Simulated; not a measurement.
The numbers below are computed, except where a source is named.
Correlation energies from several functionals, in hartree. Species: Ca2+ [Ar]; Mg2+ [Ne]. Level of theory: non-relativistic Kohn-Sham, r2SCAN, spin-polarised, spherical densities, point nucleus; meta-GGA in the generalised Kohn-Sham scheme (a radial shooting solver on a logarithmic mesh with Libxc functionals). Every spin shell is full or empty, so the densities are truly spherical. Functionals are evaluated on that one density, not self-consistently.

PW92: Ca2+ -1.5131; Mg2+ -0.81828
VWN5: Ca2+ -1.5201; Mg2+ -0.82248
PZ: Ca2+ -1.5103; Mg2+ -0.81528
Chachiyo: Ca2+ -1.4872; Mg2+ -0.80293
PBE: Ca2+ -0.74163; Mg2+ -0.37495
P86: Ca2+ -0.84385; Mg2+ -0.41909
PW91: Ca2+ -0.81293; Mg2+ -0.41278
AM05: Ca2+ -1.3777; Mg2+ -0.73787
OP (B88): Ca2+ -0.76832; Mg2+ -0.41275
TPSS: Ca2+ -0.74602; Mg2+ -0.37824
revTPSS: Ca2+ -0.76174; Mg2+ -0.38783
B95: Ca2+ -0.87993; Mg2+ -0.43535

Of two timed runs behind this, the shorter took 0.11 s of wall time and the longer 0.13 s, on one thread (processor not recorded).
